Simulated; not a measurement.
Reaction (ligand exchange at a Zn–C bond): `C[CH](Cl)[ZnH]` + HBr → `[ZnH][Br]` + `CCCl`

Calculated with an electronic-structure code (gas phase, PBE0-D4/def2-TZVP geometries, no zero-point term in ΔE). CCSD(T)/CBS adds triple-zeta CCSD(T) − MP2 to the extrapolated MP2 energy (def2 sets, frozen cores). Functionals use def2-TZVPP. For Br outer-core shells are correlated without core-valence functions, which leaves a few kJ/mol of doubt a bond. Scalar relativity is left out up to krypton.

```tsv
level	ΔE (eV)
B2PLYP	-1.96
MP2/def2-TZVPP	-1.89
```

**Question.** What does CCSD(T)/CBS give? (An estimate is asked.)

**Answer.** Computed: -1.96 eV. The listed levels differ from it by 0.00, 0.07 eV.

Largest T1 diagnostic among the species: 0.014.

In def2-TZVPP, CCSD(T) changes the Hartree–Fock value by +0.49 eV (the triples alone add +0.07 eV) and MP2 changes it by +0.49 eV. The D4 term adds +0.06 eV with B3LYP and +0.03 eV with PBE0; it sums over pairs of atoms, weighted by their polarisabilities, and B3LYP, whose exchange is more repulsive, gets the larger term.

B3LYP here is the variant with VWN-RPA as its local correlation; programs differ in this.

CCSD(T)/CBS has its own doubt, a few kJ/mol and more with outer-core shells, so smaller differences from it don't rank the levels.

Wall times of runs on species here (2 to 9 atoms): PBE0-D4/def2-TZVPP single point (4 runs), 0.5 to 3.2 s each on 2 to 4 threads; PBE0-D4/def2-TZVP vibrational analysis (2 runs), 3.5 to 66 s each on 2 threads. They ran on AMD EPYC 7R13 or Arm Neoverse V1 (where recorded). Some hosts were shared, and the program was a development build.
